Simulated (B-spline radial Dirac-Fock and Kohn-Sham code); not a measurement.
# X-ray scattering factor of Ra¹²⁺

System: radium as Ra¹²⁺ in the configuration [Xe] 4f14 5d8.

Model: Dirac-Fock orbitals of the configuration average with a finite nucleus. Program: a B-spline atomic structure program. f₀ is the Fourier transform of the spherical electron density, S the Waller-Hartree incoherent function, and s = sin θ/λ.

```tsv
s (Å⁻¹)	f₀	S
0	76.000	0.000
0.04	75.774	0.196
0.05	75.648	0.304
0.06	75.494	0.436
0.07	75.314	0.590
0.09	74.873	0.963
0.11	74.330	1.414
0.14	73.336	2.220
0.17	72.144	3.154
0.21	70.291	4.544
0.27	67.071	6.800
0.33	63.519	9.111
0.41	58.615	12.130
0.51	52.731	15.747
0.63	46.548	19.888
0.78	40.331	24.675
0.97	34.255	29.821
1.2	28.439	34.746
1.49	22.712	39.789
1.85	17.943	45.130
2.3	14.669	50.759
2.85	12.235	56.024
3.53	9.613	60.416
```

f₀ starts at the number of electrons, 76, and has fallen to half at s ≈ 0.85 Å⁻¹. The sum of ⟨r²⟩ over the electrons is 19.20 bohr².

Values without a named source are computed, but for edge energies of neutral atoms, which are taken from tables.
